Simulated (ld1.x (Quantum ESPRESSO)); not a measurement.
# Plane-wave convergence, PAW potential for La

La (Z = 57), PAW, made with ld1.x (Quantum ESPRESSO) 7.5 (PBE, scalar-relativistic). Core [Kr] 4d10, reference 4f0 5s2 5p6 5d1 6s2 6p0. Waves: 5s (bound): rcut 2.30, rcutus 2.75 bohr; 6s (bound): rcut 2.30, rcutus 2.75 bohr; 5p (bound): rcut 3.00, rcutus 3.55 bohr; 6p (bound, empty): rcut 3.00, rcutus 3.55 bohr; 5d (bound): rcut 2.40, rcutus 2.75 bohr; 5d channel at 0.15 Ry: rcut 2.40, rcutus 2.75 bohr; 4f (bound, empty): rcut 1.70, rcutus 1.95 bohr; 4f channel at 2.9 Ry: rcut 1.70, rcutus 1.95 bohr. Local part: all-electron potential smoothed inside 3.45 bohr (lloc = -1). Core correction: a·sin(br)/r model core, default radius (ld1.x builds one for every PAW set, though the input has nlcc=.false.). Augmentation charge: BESSEL, radius 1.55 bohr.

The pseudo-atom Hamiltonian at the reference potential is diagonalised in spherical Bessel functions j_l(qr) that vanish at 20 bohr, with q² up to the cutoff. All-electron valence levels (Ry): 5s -2.8609, 6s -0.2704, 5p -1.6464, 6p -0.0993, 5d -0.2271, 4f -0.3194.

Task: How do the lowest levels (Ry) of each channel move with the cutoff, and are there ghosts?

Result:

```csv
cutoff (Ry),s #1,s #2,s #3,p #1,p #2,p #3,d #1,d #2,f #1,Σ f·Δε (mRy)
8,-2.8604,-0.2595,0.0032,-1.6462,-0.0832,0.0511,-0.2107,0.0403,0.0890,40.9
10,-2.8605,-0.2670,0.0017,-1.6463,-0.0965,0.0456,-0.2229,0.0394,0.0890,12.9
12,-2.8607,-0.2699,0.0011,-1.6464,-0.0988,0.0446,-0.2265,0.0391,0.0890,2.5
15,-2.8608,-0.2704,0.0010,-1.6464,-0.0991,0.0445,-0.2271,0.0391,0.0889,0.6
18,-2.8608,-0.2705,0.0010,-1.6464,-0.0993,0.0445,-0.2271,0.0391,0.0666,0.4
21,-2.8608,-0.2705,0.0010,-1.6464,-0.0993,0.0445,-0.2272,0.0391,-0.1452,0.2
400,-2.8609,-0.2706,0.0010,-1.6464,-0.0994,0.0444,-0.2272,0.0391,-0.3194,0.0
```

Result: no extra level below or beside the all-electron valence levels (s, p, d, f tested); 10 mRy is reached at 12 Ry and 1 mRy at 15 Ry.

The cutoffs count occupied waves only; the empty 4f level needs 30 Ry at the loose tolerance. Test run stopped at test 4 of 7 (negative rho), 1 before it not solved.

Run time: the run behind this needed 1.7 s of wall time on one thread (processor not recorded).
